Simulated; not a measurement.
`[GeH3][SiH]1CS1` + `PS` → `[SH][GeH3]` + `P[SiH]1CS1`  (redistribution)

Isolated molecules relaxed with PBE0-D4/def2-TZVP; ΔE leaves out vibrations. CBS: MP2 limit from def2 TZ/QZ plus the TZ coupled-cluster correction, frozen cores. This one scheme is used for every species. Functionals use def2-TZVPP. For Ge outer-core shells are correlated without core-valence functions, which leaves a few kJ/mol of doubt a bond. Scalar relativity is left out up to krypton. Each species was taken in one conformer, which may not be the lowest.

```
             level  ΔE (kJ/mol)  difference from CCSD(T)/CBS
            PBE-D4        -37.9                          2.8
           PBE0-D4        -40.8                         -0.1
           ωB97X-V        -42.6                         -1.9
            r2SCAN        -42.4                         -1.7
              PBE0        -40.3                          0.4
    MP2/def2-TZVPP        -47.5                         -6.8
SCS-MP2/def2-TZVPP        -45.9                         -5.2
CCSD(T)/def2-TZVPP        -44.7                         -4.0
    MP2/def2-QZVPP        -45.1                         -4.4
      HF/CBS(def2)        -47.2                         -6.5
       CCSD(T)/CBS        -40.7                            0
```

Largest T1 diagnostic among the species: 0.013.

CCSD(T)/CBS has its own doubt, a few kJ/mol and more with outer-core shells, so smaller differences from it don't rank the levels.

Wall-clock times of runs on species here (5 to 10 atoms): PBE-D4/def2-TZVPP single point (4 runs), 0.95 to 4.4 s each; CCSD(T)/def2-TZVPP single point (4 runs), 4.2 s to 3 min each. They ran on 2 to 4 threads of Arm Neoverse V1 (where recorded). Some hosts were shared, and the program was a development build.
